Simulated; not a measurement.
Task: All-electron atom: At IV in [Hg] 6p2. Calculated with a radial shooting solver on a logarithmic mesh with Libxc functionals: scalar-relativistic Kohn-Sham, RPBE, spin-polarised, spherical densities, finite nucleus; open shells are filled with parallel spins first (spin-orbit coupling, left out, can overturn this in heavy ions); Fermi nuclear charge, rms radius 5.5391 fm. Some entries of the table are withheld. Estimate them.

| orbital | occ. | eigenvalue (hartree) | <r^2> (bohr^2) |
|---|---|---|---|
| 1s up | 1 | -3523.918 | 0.0003253 |
| 1s down | 1 | -3523.917 | 0.0003253 |
| 2s up | 1 | -639.8377 | 0.004910 |
| 2s down | 1 | -639.8370 | 0.004910 |
| 2p up | 3 | -544.5508 | 0.004237 |
| 2p down | 3 | -544.5496 | 0.004237 |
| 3s up | 1 | -156.9649 | 0.03151 |
| 3s down | 1 | -156.9638 | 0.03151 |
| 3p up | 3 | -129.9159 | 0.03293 |
| 3p down | 3 | -129.9147 | 0.03293 |
| 3d up | 5 | -103.5383 | 0.02731 |
| 3d down | 5 | -103.5372 | 0.02731 |
| 4s up | 1 | -37.82284 | 0.1489 |
| 4s down | 1 | -37.82108 | 0.1489 |
| 4p up | 3 | -28.96026 | 0.1713 |
| 4p down | 3 | -28.95838 | 0.1713 |
| 4d up | 5 | -19.07552 | 0.1903 |
| 4d down | 5 | -19.07338 | 0.1903 |
| 4f up | 7 | -8.26200 | 0.2070 |
| 4f down | 7 | -8.25959 | 0.2070 |
| 5s up | 1 | -7.95757 | 0.6960 |
| 5s down | 1 | -7.95259 | 0.6960 |
| 5p up | 3 | -5.40268 | 0.9002 |
| 5p down | 3 | -5.39791 | 0.8985 |
| 5d up | 5 | (1) | 1.428 |
| 5d down | 5 | (2) | 1.406 |
| 6s up | 1 | -1.75990 | 3.828 |
| 6s down | 1 | -1.69669 | 3.796 |
| 6p up | 2 | -1.21414 | (3) |
| 6p down | 0 | -1.14447 | (4) |

Result: 
(1) 5d up eigenvalue (hartree): -2.56108
(2) 5d down eigenvalue (hartree): -2.54869
(3) 6p up <r^2> (bohr^2): 5.661
(4) 6p down <r^2> (bohr^2): 5.776

Cost: the calculation behind this took 0.28 s (wall time) on one thread (processor not recorded).
